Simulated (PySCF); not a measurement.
Cartesian coordinates in Å; atom numbers follow the order of the lines, from 1:
```xyz
10

Co    0.0175   -0.0024    0.0905
I     0.0744    0.0291    2.6868
C    -0.0112   -0.0222   -1.6663
O    -0.0248   -0.0402   -2.8031
C     1.8243   -0.0255    0.1940
O     2.9590   -0.0438    0.2613
C    -0.8815    1.5622    0.2363
O    -1.4508    2.5408    0.3375
C    -0.9015   -1.5526    0.2709
O    -1.4809   -2.5221    0.3966
```

Geometry: PBE0-D3(BJ)/def2-SVP; GIAO absolute shieldings from PySCF, gas phase, scalar relativity only through the core potential, averaged over equivalent atoms.

At PBE/pcSseg-1 (pcSseg-2 on Co, def2-TZVP on I) (259 basis functions, 110 s wall time on 1 thread of an Arm Neoverse V1, shared host):
```csv
atoms,σ (ppm)
Co1,-2358.9
C3/C5/C7/C9,-25.7
O4/O6/O8/O10,-91.3
```

Question: Estimate the result of repeating the calculation with B3LYP/pcSseg-1 (pcSseg-2 on Co, def2-TZVP on I).

Answer: 
| atoms | σ at B3LYP/pcSseg-1 (pcSseg-2 on Co, def2-TZVP on I) | change |
| --- | --- | --- |
| Co1 | -3652.5 | -1293.6 |
| C3/C5/C7/C9 | -41.2 | -15.5 |
| O4/O6/O8/O10 | -106.3 | -15.0 |

The largest change is at Co1 (Co bonded to 4 C, I). Cost: 259 basis functions, 72 s wall time on 1 thread of an Arm Neoverse V1, shared host.

I is described by an effective core potential, so it has no shielding of its own here; spin–orbit effects on the atoms bonded to it, which can be large, are absent, and the values of these neighbours are rough. The averaged C atoms aren't alike in the static structure (σ from -38 to -21 ppm); the average presumes fast exchange among these sites.
